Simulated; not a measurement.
Species: Pm13+. Configuration: [Kr] 4d10 5s1.5 5p0.5 (fractional occupations, a model configuration).

Method: scalar-relativistic Kohn-Sham, PW91, spin-polarised, spherical densities, finite nucleus; open shells are filled with parallel spins first (spin-orbit coupling, left out, can overturn this in heavy ions); Fermi nuclear charge, rms radius 4.962 fm; computed with a radial shooting solver on a logarithmic mesh with Libxc functionals.

Energy parts (eV):
part                      energy
total                 -271359.64
kinetic                289505.57
electron-nucleus      -647063.26
Hartree                 92195.18
exchange-correlation    -5997.13

Orbitals (lengths in bohr, moments of r in powers of bohr; <r^-3> diverges for s and p1/2; r(90%) holds 90 % of the orbital's charge):
| orbital | occ. | eigenvalue (eV) | r(90%) | <r^-3> |
|---|---|---|---|---|
| 1s up | 1 | -45283.87 | 0.0419 | - |
| 1s down | 1 | -45283.72 | 0.0419 | - |
| 2s up | 1 | -7583.071 | 0.153 | - |
| 2s down | 1 | -7582.986 | 0.153 | - |
| 2p up | 3 | -6800.549 | 0.142 | 9577 |
| 2p down | 3 | -6800.441 | 0.142 | 9577 |
| 3s up | 1 | -1862.170 | 0.382 | - |
| 3s down | 1 | -1862.044 | 0.382 | - |
| 3p up | 3 | -1616.389 | 0.387 | 1967 |
| 3p down | 3 | -1616.254 | 0.387 | 1967 |
| 3d up | 5 | -1279.194 | 0.368 | 267.5 |
| 3d down | 5 | -1279.067 | 0.368 | 267.6 |
| 4s up | 1 | -570.5140 | 0.831 | - |
| 4s down | 1 | -570.2146 | 0.830 | - |
| 4p up | 3 | -487.7960 | 0.881 | 460.3 |
| 4p down | 3 | -487.4579 | 0.880 | 460.7 |
| 4d up | 5 | -370.4843 | 0.961 | 54.68 |
| 4d down | 5 | -370.0459 | 0.959 | 54.83 |
| 5s up | 1 | -244.7103 | 1.64 | - |
| 5s down | 0.5 | -242.7644 | 1.64 | - |
| 5p up | 0.5 | -216.1170 | 1.76 | 125.4 |
| 5p down | 0 | -214.1884 | 1.77 | 125.1 |

The highest occupied level is 5p up at -216.12 eV. Spin moment in Bohr magnetons: 1.

The run behind this took 0.23 s of wall time on one thread (processor not recorded).
